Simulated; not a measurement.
Isolated molecules relaxed with PBE0-D4/def2-TZVP; ΔE leaves out vibrations. CCSD(T)/CBS adds triple-zeta CCSD(T) − MP2 to the extrapolated MP2 energy (def2 sets, frozen cores). This one scheme is used for every species. DFT in def2-TZVPP. B3LYP here is the variant with VWN-RPA as its local correlation; programs differ in this. One conformer a species, not always the lowest.

`[SiH3]CC[SiH2]Cl` + `N[SiH2][SiH3]` → `[SiH3][SiH2]N[SiH2]Cl` + `CC[SiH3]`  (ligand exchange at the Si–C bond)

```tsv
level	ΔE (eV)
B3LYP	-0.81
SCS-MP2/def2-TZVPP	-0.84
SCS-MP2/def2-QZVPP	-0.84
CCSD/CBS(def2)	-0.82
```

**Question.** What does CCSD(T)/CBS give? (Estimate.)

**Answer.** Computed: -0.81 eV. The listed levels differ from it by 0.00, -0.03, -0.03, -0.01 eV.

Largest T1 diagnostic among the species: 0.011.

In def2-TZVPP, CCSD(T) changes the Hartree–Fock value by +0.08 eV (the triples alone add +0.01 eV) and MP2 changes it by +0.07 eV.

CCSD(T)/CBS has its own doubt, a few kJ/mol and more with outer-core shells, so smaller differences from it don't rank the levels.

Wall times of runs on species here: PBE0-D4/def2-TZVP vibrational analysis (2 runs), 1.7 to 6.3 min each. They ran on 2 to 4 threads (processor not recorded). Development build of the program.
